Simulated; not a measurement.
C2H7AlOSi (`C=[C]([AlH2])[SiH2]O`), relaxed with RKS PBE-D4/def2-SVP from a rough embedded geometry. The force threshold is 0.03 eV/Å; the program also tests the step.

Total charge 0; spin multiplicity 1.

Start:

```xyz
12

C     0.648   -1.048    1.239
C     0.148   -0.464    0.199
Al   -1.345   -1.256   -0.854
Si    0.869    1.229   -0.286
O    -0.171    2.438    0.425
H     1.413   -0.651    1.900
H     0.245   -2.041    1.586
H    -1.841   -0.446   -2.122
H    -1.905   -2.698   -0.468
H     2.202    1.322    0.157
H     0.765    1.305   -1.767
H    -1.028    2.310   -0.010
```

| step | energy (eV) | largest force (eV/Å) | largest move (Å) |
| --- | --- | --- | --- |
| 1 | -18688.3782 | 4.407 | 0.000 |
| 2 | -18688.6545 | 1.332 | 0.193 |
| 3 | -18688.6814 | 1.305 | 0.144 |
| 4 | -18688.7836 | 0.316 | 0.200 |
| 5 | -18688.8044 | 0.245 | 0.164 |
| 6 | -18688.8145 | 0.194 | 0.076 |
| 7 | -18688.8217 | 0.128 | 0.090 |
| 8 | -18688.8277 | 0.235 | 0.111 |
| 9 | -18688.8342 | 0.170 | 0.077 |
| 10 | -18688.8380 | 0.239 | 0.195 |
| 11 | -18688.8463 | 0.239 | 0.065 |
| 12 | -18688.8499 | 0.211 | 0.172 |
| 13 | -18688.8511 | 0.182 | 0.026 |
| 14 | -18688.8522 | 0.138 | 0.039 |
| 15 | -18688.8525 | 0.100 | 0.034 |
| 16 | -18688.8535 | 0.055 | 0.022 |
| 17 | -18688.8539 | 0.045 | 0.066 |
| 18 | -18688.8542 | 0.060 | 0.015 |
| 19 | -18688.8543 | 0.024 | 0.011 |

End:

```xyz
12

C     0.839   -1.308    1.071
C     0.197   -0.490    0.196
Al   -1.474   -1.105   -0.623
Si    0.802    1.258   -0.134
O    -0.499    2.336   -0.078
H     1.756   -1.004    1.618
H     0.490   -2.335    1.298
H    -2.246   -0.144   -1.653
H    -2.035   -2.562   -0.265
H     1.764    1.707    0.930
H     1.472    1.314   -1.489
H    -1.065    2.333   -0.871
```

Run time 29 s (4 threads of a server CPU on a shared host); peak host memory 0.16 GiB.
